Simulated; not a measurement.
Geometry optimisation, UKS B3LYP-D4/def2-SVP.

The input (input.yaml):

```yaml
crystal:
  periodic: [false, false, false]
  atoms:
    - { symbol: Ge, position_ang: [0.0, 0.0, 0.0] }
    - { symbol: H, position_ang: [0.0, 0.0, 1.8] }
    - { symbol: F, position_ang: [1.5842, 0.0, -0.5594] }
    - { symbol: O, position_ang: [-0.8337, 1.4443, -0.5894] }
    - { symbol: H, position_ang: [-1.7915, 1.2136, -0.8118] }
    - { symbol: O, position_ang: [-0.8337, -1.4443, -0.5894] }
    - { symbol: H, position_ang: [-1.2883, -1.91, 0.183] }
    - { symbol: Cl, position_ang: [0.0, 0.0, 3.47] }
magnetization:
  spin_polarized: true
  initial_magnetization: 1
basis:
  gaussian: { orbitals: def2-SVP }
hamiltonian:
  xc: b3lyp
  dispersion: d4
relax:
  f_tol: 0.15
  max_steps: 25
  restrain:
    - { distance: [1, 7], at: 1.37, k: 30.0 }
    - { distance: [0, 1], at: 2.75, k: 30.0 }
output:
  orbitals: {}
```

Run as:

```bash
$ dft run input.yaml --threads 4 --pin off --max-ram 5120MiB --backend cpu --events-out ev --progress --plain --runs-dir out
```

**Question.** Where does it end, and by what steps?

**Answer.** The run ended unconverged. The restraints hold the end off the free minimum; the threshold counts their pulls, which the force column leaves out. Restrained pairs: H2–Cl8 (1.67 → 1.33 Å), Ge1–H2 (1.80 → 2.75 Å). After 24 steps the energy has fallen by 0.671 eV (the restraints' own energy left out); Cl8 moved furthest, 1.14 Å.

| step | energy less start (eV) | largest force component (eV/Å) | accepted |
| --- | --- | --- | --- |
| 0 | 0.0000 | 1.692 | yes |
| 1 | -0.0780 | 2.769 | yes |
| 2 | 0.0479 | 3.658 | yes |
| 3 | -0.1758 | 2.795 | yes |
| 4 | -0.4902 | 0.945 | yes |
| 5 | -0.4767 | 1.692 | yes |
| 6 | -0.5267 | 0.966 | yes |
| 7 | -0.5509 | 0.745 | yes |
| 8 | -0.5098 | 1.470 | no |
| 9 | -0.5696 | 0.960 | yes |
| 10 | -0.5507 | 1.212 | no |
| 11 | -0.5749 | 1.009 | yes |
| 12 | -0.5807 | 1.030 | yes |
| 13 | -0.5901 | 0.979 | yes |
| 14 | -0.5969 | 0.933 | yes |
| 15 | -0.6047 | 0.836 | yes |
| 16 | -0.6067 | 0.808 | yes |
| 17 | -0.6081 | 0.788 | yes |
| 18 | -0.6073 | 0.866 | yes |
| 19 | -0.6103 | 0.851 | yes |
| 20 | -0.6206 | 0.921 | yes |
| 21 | -0.6373 | 0.935 | yes |
| 22 | -0.6497 | 1.046 | yes |
| 23 | -0.6522 | 1.079 | yes |
| 24 | -0.6707 | 0.839 | yes |

```xyz
8
Properties=species:S:1:pos:R:3
Ge -0.113 0.347 -0.140
H 0.195 0.046 2.578
F 1.473 -0.018 -0.764
O -0.823 1.371 -1.404
H -1.791 1.389 -1.367
O -1.126 -1.115 -0.007
H -0.930 -1.609 0.806
Cl -0.049 -1.108 3.201
```

Run time: 59 s on 4 threads of Arm Neoverse V2 (shared host), peak memory 0.37 GiB.
